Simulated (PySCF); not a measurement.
**Input and output**

[Ce(CO3)]+ (singlet in the valence; each metal's 4f electrons, 1 of them, lie in its core potential, out of spins and levels). PySCF 2.14.0, RKS PBE0, Ce lcecp-1-TZVP with ECP47, O def2-TZVP, C def2-TZVP; non-relativistic Hamiltonian with scalar-relativistic core potentials where named; density fitting; no spin-orbit coupling. Purpose: basis and core treatment f-in-core-III/TZVP.

```python
mol = gto.M(atom='''
Ce     0.00000     0.00000    -0.53221
O      1.09815    -0.00000     1.26904
O     -1.09815     0.00000     1.26904
C      0.00000     0.00000     2.09847
O     -0.00000    -0.00000     3.27286''',
    basis={'Ce': 'lcecp-1-TZVP', 'O': 'def2-TZVP', 'C': 'def2-TZVP'},
    ecp={'Ce': 'lcecp-1-TZVP'},
    charge=1, spin=0)
mf = dft.RKS(mol, xc='PBE0')
mf.grids.atom_grid = (75, 302)  # f atoms: unpruned, at least (60, 302)
mf = mf.density_fit()  # fitting sets: Ce AutoAux, O def2-universal-JKFIT, C def2-universal-JKFIT
mf.conv_tol = 1e-08; mf.max_cycle = 55
mf.kernel(dm0)  # dm0: free metal ions and neutral atoms
mf.nuc_grad_method().kernel()
```

Run from Python with OMP_NUM_THREADS=2; the lines above give its settings. Where DIIS fails, smearing, a level shift and second-order steps follow.
It took 11 s on 2 threads of Arm Neoverse V1, on a shared host.

(1) Where do the frontier levels lie, over both spins?

(2) What are the Mulliken charges and spins?

(3) What forces act on the atoms (eV/Å)?

The geometry was relaxed with PBE0 (Ce lcecp-1-SVP with ECP47, O def2-SVP, C def2-SVP).

An lcecp potential fixes the number of 4f electrons, so in runs with it no electron can move into or out of that shell.

Results:

(1) HOMO -12.25 eV, LUMO -7.60 eV. The 4f levels lie in the core potential and are missing.

(2) 
| atom | charge (e) | spin (e) |
| --- | --- | --- |
| Ce1 | 1.747 | 0.000 |
| O2 | -0.473 | 0.000 |
| O3 | -0.473 | 0.000 |
| C4 | 0.378 | 0.000 |
| O5 | -0.180 | 0.000 |
The spin of the 4f electrons in the core isn't counted.

(3) 
```
Ce   0.00  0.00  0.66
O   -0.01  0.00 -0.12
O    0.01  0.00 -0.12
C    0.00  0.00 -0.29
O    0.00  0.00 -0.13
```
Forces carry noise of the integration grid, about 0.01 to 0.03 eV/Å.
